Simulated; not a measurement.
Program: an electronic-structure code. Geometries: PBE0-D4/def2-TZVP. ΔE: electronic, gas phase. CBS: MP2 limit from def2 TZ/QZ plus the TZ coupled-cluster correction, frozen cores. Functionals use def2-TZVPP. One conformer a species, not always the lowest.

`BCC(B)O` + `OB[SiH2][AlH2]` → `BOB[SiH2][AlH2]` + `BCCO`  (ligand exchange at a B–C bond)

| level | ΔE (kcal/mol) |
| --- | --- |
| r2SCAN-D4 | -29.2 |
| PBE0-D4 | -28.3 |
| ωB97X-V | -28.2 |
| PBE | -29.1 |
| MP2/def2-TZVPP | -27.7 |
| CCSD(T)/def2-TZVPP | -27.8 |
| HF/CBS(def2) | -32.7 |
| CCSD/CBS(def2) | -28.7 |

Q: What does CCSD(T)/CBS give? (An estimate is asked.)

A: The calculation gave: -28.2 kcal/mol. The listed levels differ from it by -1.0, -0.1, 0.0, -0.9, 0.5, 0.4, -4.5, -0.5 kcal/mol.

Largest T1 diagnostic among the species: 0.017.

The D4 term adds +0.9 kcal/mol with B3LYP and +0.4 kcal/mol with PBE0; it sums over pairs of atoms, weighted by their polarisabilities, and B3LYP, whose exchange is more repulsive, gets the larger term. In def2-TZVPP, CCSD(T) changes the Hartree–Fock value by +4.5 kcal/mol (the triples alone add +0.4 kcal/mol) and MP2 changes it by +4.7 kcal/mol.

B3LYP here is the variant with VWN-RPA as its local correlation; programs differ in this.

CCSD(T)/CBS has its own doubt, a few kJ/mol and more with outer-core shells, so smaller differences from it don't rank the levels.

Wall-clock times of runs on species here (10 to 13 atoms): PBE0-D4/def2-TZVPP single point (4 runs), 1.4 to 2.8 s each; CCSD(T)/def2-TZVPP single point (4 runs), 28 s to 2 min each. They ran on 2 to 4 threads of various AMD EPYC, Arm Neoverse and Intel Xeon processors. The hosts were shared, so the times are rough. The program was a development build.
